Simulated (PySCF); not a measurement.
Two-component Hartree-Fock for Db(69+) (dubnium, charge +69)

Start: [Kr]. Calculated with PySCF 2.14 in an even-tempered Gaussian basis (17 s from 6 bohr⁻², ratio 2.6; 16 p from 7.8 bohr⁻², ratio 2.6; 11 d from 7.8 bohr⁻², ratio 2.6; 5 f from 8 bohr⁻², ratio 2.8): generalised Hartree-Fock with the X2C-1e Hamiltonian and a Gaussian nucleus; spin-orbit coupling (SO) screened by Boettger's factors.

```
spinor shell  electrons  ε, screened SO (eV)  weight of nominal j (screened SO)  rms radius, screened SO (bohr)
       1s1/2          2            -166211.3                              1.000                          0.0123
       2s1/2          2             -36552.6                              1.000                          0.0499
       2p1/2          2             -35553.6                              1.000                          0.0412
       2p3/2          4             -27985.0                              1.000                          0.0525
       3s1/2          2             -12809.5                              1.000                           0.127
       3p1/2          2             -12364.4                              1.000                           0.119
       3p3/2          4             -10479.3                              1.000                           0.140
       3d3/2          4              -9829.1                              1.000                           0.120
       3d5/2          6              -9476.3                              1.000                           0.125
       4s1/2          2              -6117.3                              1.000                           0.256
       4p1/2          2              -5906.7                              1.000                           0.250
       4p3/2          4              -5265.0                              1.000                           0.279
```

```json
{"quantity": "E (hartree)", "screened SO": "-35399.96344"}
{"quantity": "M_J", "screened SO": "0"}
{"quantity": "⟨J²⟩", "screened SO": "0.000"}
{"quantity": "⟨L²⟩", "screened SO": "0.415"}
{"quantity": "⟨S²⟩", "screened SO": "0.415"}
```

Breit and QED terms are absent; they matter most for the inner s and p1/2 levels.

Densities and radii are taken from the X2C orbitals without a picture-change correction, which distorts them close to the nucleus.

Timing: the PySCF run behind this took 24 s of wall time on one thread of Arm Neoverse V1. The host was shared, so the time is rough. Work shared with other runs, such as the integrals, isn't counted.
